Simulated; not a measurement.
A set of 12 reactions (group exchange), with CCSD(T)/CBS values in kJ/mol:

```csv
reaction,ΔE
`O[SiH]([SiH3])O[SiH3]` + `C/N=C/NC` → `C/N=C/N[SiH3]` + `C[SiH](O)O[SiH3]`,-146.0
`F/C([SeH])=C\[TeH]` + `FC1CO1` → `FC1([TeH])CO1` + `C=C(F)[SeH]`,17.6
`BCB(C)Cl` + `CC(C)C=O` → `CC(=O)C(C)C` + `BCBCl`,28.6
`CCB(Cl)Cl` + `[F][GeH2][Cl]` → `[CH3][GeH]([F])[Cl]` + `CB(Cl)Cl`,-58.0
`N[SiH2]OBF` + `NC[SiH3]` → `N[SiH2]C(N)[SiH3]` + `OBF`,108.5
`F[Si](F)(F)BCl` + `C[SiH3]` → `C[SiH2][Si](F)(F)F` + `BCl`,-18.4
`CO[SiH2][SnH3]` + `[SiH3][SiH3]` → `[SiH3][SiH2][SnH3]` + `CO[SiH3]`,-15.0
H₂Te + `CC[SiH2]O` → `CC[SiH2][TeH]` + H₂O,18.6
`BC(F)BC` + `C/C=C/O` → `B/C(O)=C/C` + `CBCF`,-21.9
`O=C[TeH]` + `C=C(F)[SeH]` → `F/C([SeH])=C\[TeH]` + `C=O`,26.5
`F[CH2][SnH2][SH]` + CH₄ → `[CH3][SnH2][CH2]F` + H₂S,83.3
`CNBC=S` + CH₃NH₂ → `CNBCN` + `C=S`,24.2
```

Computed with an electronic-structure code on PBE0-D4/def2-TZVP structures; ΔE is electronic, products minus reactants. CCSD(T)/CBS is the MP2 limit (def2-TZVPP, def2-QZVPP) plus CCSD(T) − MP2 in def2-TZVPP, frozen cores. This one scheme is used for every species. Double bonds are as drawn, so ΔE can hold a change between cis and trans. Functionals use def2-TZVPP. B3LYP here is the variant with VWN-RPA as its local correlation; programs differ in this. Elements past krypton have def2 core potentials. For Ge, Se, Sn, Te outer-core shells are correlated without core-valence functions, which leaves a few kJ/mol of doubt a bond. Scalar relativity is left out up to krypton. One conformer a species, not always the lowest.

Problem. Give the mean, mean absolute and largest difference (level minus CCSD(T)/CBS, kJ/mol) for: PBE-D4, r2SCAN-D4, PBE0-D4, B3LYP-D4, ωB97X-V, B2PLYP, PBE, PBE0, B3LYP, HF/def2-TZVPP, MP2/def2-TZVPP, SCS-MP2/def2-TZVPP, CCSD(T)/def2-TZVPP, HF/CBS(def2). (Best estimate.)

Solution. The calculation gave: 
| level | mean | mean absolute | largest |
| --- | --- | --- | --- |
| PBE-D4 | 2.9 | 7.7 | 25.8 |
| r2SCAN-D4 | 3.7 | 4.8 | 20.9 |
| PBE0-D4 | 2.1 | 5.0 | 17.2 |
| B3LYP-D4 | 3.4 | 4.2 | 11.3 |
| ωB97X-V | 2.3 | 3.3 | 11.0 |
| B2PLYP | 3.2 | 3.5 | 14.3 |
| PBE | 4.0 | 6.7 | 26.4 |
| PBE0 | 3.1 | 4.2 | 17.6 |
| B3LYP | 5.1 | 5.8 | 18.3 |
| HF/def2-TZVPP | 5.4 | 7.6 | 31.1 |
| MP2/def2-TZVPP | -0.7 | 2.5 | -9.6 |
| SCS-MP2/def2-TZVPP | 0.7 | 3.3 | 10.7 |
| CCSD(T)/def2-TZVPP | 0.8 | 1.9 | 9.5 |
| HF/CBS(def2) | 5.5 | 8.1 | 33.3 |

The largest T1 diagnostic in the set is 0.016, for `C=S` (customary mark 0.02).

CCSD(T)/CBS is a level of theory with its own doubt, and the functionals carry their triple-zeta basis error, so these figures describe this set and don't rank the functionals.

Wall-clock times of runs on species here (3 to 16 atoms): PBE-D4/def2-TZVPP single point (46 runs), 0.2 to 7.5 s each on 2 to 4 threads, plus one NVIDIA H100 GPU for 3 of the runs; r2SCAN-D4/def2-TZVPP single point (46 runs), 0.45 to 13 s each on 2 to 4 threads, plus one NVIDIA H100 GPU for 3 of the runs; MP2/def2-QZVPP single point (36 runs), 4.9 to 39 s each on 2 to 4 threads, plus one NVIDIA H100 GPU for 4 of the runs; PBE0-D4/def2-TZVP vibrational analysis (34 runs), 0.8 s to 4.8 min each on 2 to 4 threads, plus one NVIDIA H100 GPU for one of the runs. They ran on various AMD EPYC, Arm Neoverse and Intel Xeon processors (where recorded). Some hosts and some GPUs were shared with other jobs. The program was a development build.
